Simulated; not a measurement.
Results of a calculation; reference values are marked as such.
Task: Isoelectronic series with 4 electrons, all held in the configuration [He] 2s2, which need not be the ground one along the series. Code: a radial shooting solver on a logarithmic mesh with Libxc functionals. Model: scalar-relativistic Kohn-Sham, SCAN, spin-polarised, spherical densities, finite nucleus; meta-GGA in the generalised Kohn-Sham scheme; Fermi nuclear charge, rms radius of each element as measured or else 0.836 A^(1/3) + 0.57 fm. Total energies (hartree) and mean radii <r> (bohr):

ion     E (hartree)       2s        1s
Es95+   -14372.0108  0.04953   0.01215
Md97+   -15100.8244  0.04797   0.01176
Lr99+   -15860.6886  0.04645   0.01138
Db101+  -16654.2427  0.04497   0.01101
Bh103+  -17483.2797  0.04353   0.01065
Rg107+  -19256.4913  0.04074  0.009946
Ts113+  -22252.9012  0.03676  0.008935

Estimate the row of Mc111+.

Result: E (hartree) -21204.6600; 2s 0.03806; 1s 0.009267.

Time and hardware: 8 timed runs behind this took 0.11 to 0.12 s of wall time each (median 0.11 s), on one thread (processor not recorded).
